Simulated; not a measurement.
Relaxation of C$_{2}$H$_{4}$AlCl (8 atoms, charge 0, multiplicity 1), to a largest force component of 0.015 eV/Å in at most 40 steps.

All numbers below come from an electronic-structure code, RKS PBE-D4/def2-SVP.

```xyz
8
Properties=species:S:1:pos:R:3
C -0.325 1.298 -0.295
C 0.430 0.502 0.341
Al 0.192 -1.452 0.181
Cl 1.417 -2.816 1.254
H -1.173 0.966 -0.957
H -0.236 2.431 -0.209
H 1.255 0.897 0.973
H -1.050 -1.982 -0.743
```

**Question.** Where does it end, and by what steps?

**Answer.** The forces met the threshold. After 6 steps the energy has fallen by 0.277 eV; H8 moved furthest, 0.06 Å.

```csv
step,energy less start (eV),largest force component (eV/Å),accepted
0,0.0000,4.392,yes
1,-0.2444,1.116,yes
2,-0.2143,1.107,no
3,-0.2677,0.310,yes
4,-0.2704,0.103,yes
5,-0.2750,0.095,yes
6,-0.2771,0.009,yes
```

```xyz
8
Properties=species:S:1:pos:R:3
C -0.351 1.330 -0.297
C 0.464 0.471 0.360
Al 0.161 -1.438 0.183
Cl 1.386 -2.815 1.237
H -1.184 0.975 -0.934
H -0.238 2.429 -0.240
H 1.274 0.903 0.978
H -1.001 -2.013 -0.741
```

Run time: 18 s on 1 thread of Arm Neoverse V2 (shared host), peak memory 0.12 GiB.
